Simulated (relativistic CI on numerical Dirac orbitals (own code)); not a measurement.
One change at a time: Lr94+

Base calculation: Dirac-Coulomb-Breit CI, separate exchange-only KLI orbitals for each configuration, a model potential for QED, unscaled Slater integrals.

Configurations in the expansion (outside the closed core 1s2): 2s2 2p5, 2s 2p6, 2s2 2p4 3s, 2s2 2p4 3p, 2s2 2p4 3d, 2p6 3s, 2p6 3p, 2s 2p5 3s, 2p6 3d, 2s 2p5 3p, 2s2 2p4 4s, 2s 2p5 3d, 2s2 2p4 4p, 2s2 2p4 4d, 2s2 2p4 4f, 2s2 2p3 3s2. Levels of other configurations are missing.

The lowest level and the first level of each name with at least 55 % of one term (blank where a level has no safe partner in the second run):

```tsv
Level	Base (eV)	Shift (eV)
2s2 2p5 2P°_3/2	0.0	0.0
2s2 2p5 2P°_1/2	6968.5	+73.9
2s 2p6 2S_1/2	7795.5	+10.5
2s2 2p4 3s 4P_5/2	16058.0	+47.3
2s2 2p4 3s 2P_3/2	16076.3	+45.7
2s2 2p4 3s 2S_1/2	16168.3	+21.0
2s2 2p4 3p 2P°_1/2	16398.5	+4.6
2s2 2p4 3p 4D°_7/2	18290.2	+53.6
2s2 2p4 3d 2D_3/2	18619.1	+27.8
2s2 2p4 3d 4F_9/2	18914.6	+65.4
2s2 2p4 3d 2P_1/2	18938.3	+57.8
2s2 2p4 3s 4P_3/2	23065.4	+111.1
2s2 2p4 3s 2D_5/2	23079.9	+135.9
2s2 2p4 3s 2P_1/2	23080.7	+112.2
2s2 2p4 3s 2D_3/2	23092.9	+131.6
2s 2p5 3s 4P°_5/2	23773.1	+66.1
2s 2p5 3s 2P°_3/2	23822.3	+61.7
2s2 2p4 4s 4P_5/2	23822.8	+59.3
2s2 2p4 4s 2P_3/2	23828.4	+58.6
2s 2p5 3s 2P°_1/2	23929.3	+52.6
2s2 2p4 4s 2S_1/2	23929.5	+33.1
2s2 2p4 4p 2P°_1/2	24024.0	+26.9
```

At this charge energies of transitions that change n are usually good to better than 1 %, and those within a shell (Δn = 0) to a few per cent.

(1) One thing was changed in a second run, which moved the levels as shown. Which?
A. configuration mixing switched off
B. QED terms removed
C. Breit term removed
D. one mean potential for all configurations

## Answers

(1) C. Breit term removed. The Breit term mainly narrows fine-structure intervals, so removing it widens them.

LS names give the leading component of a level, which can be under half, so a name can repeat, a term be missing and a line seem to break the LS rules.

Of two timed runs behind this, the shorter took 0.31 s of wall time and the longer 0.76 s, on one thread (processor not recorded).
